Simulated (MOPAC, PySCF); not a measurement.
C₃H₇N, SMILES `C=CCN` (C–C–C–N torsion 0°, C–C–N–H torsion 59°), neutral singlet in the gas phase. 

Cartesian coordinates (Å):
SMILES: C=CCN
```xyz
11

C      1.4788    -0.0849     0.4431
C      0.6775    -0.2874    -0.5927
C     -0.8068    -0.0690    -0.6110
N     -1.4383     0.4046     0.6003
H      2.5447    -0.2663     0.3776
H      1.0995     0.2700     1.3960
H      1.1029    -0.6442    -1.5296
H     -1.2910    -1.0077    -0.9080
H     -1.0433     0.6330    -1.4203
H     -1.0459     1.2948     0.8822
H     -1.2780    -0.2430     1.3624
```
Charge 0, multiplicity 1.

All levels are single points at this geometry (PBE0-D4/def2-TZVP); Pople sets use spherical d functions. Orbital energies aren't observables, and empty levels follow the basis.

AM1 in MOPAC gives gap (eV) = 11.21.

Task: Estimate the gap (eV) from each of these levels: PBE0-D4/def2-TZVP in PySCF; B3LYP/3-21G in PySCF; B3LYP/6-311+G** in PySCF; B3LYP/6-31G* in PySCF; BP86/6-31G* in PySCF; M06-2X/6-31G* in PySCF; PM3 in MOPAC; PM6 in MOPAC.

Result: 
```
level                       gap (eV)
--------------------------  --------
PBE0-D4/def2-TZVP in PySCF      7.44
B3LYP/3-21G in PySCF            6.72
B3LYP/6-311+G** in PySCF        6.81
B3LYP/6-31G* in PySCF           7.14
BP86/6-31G* in PySCF            5.00
M06-2X/6-31G* in PySCF         10.09
PM3 in MOPAC                   10.53
PM6 in MOPAC                   10.56
```
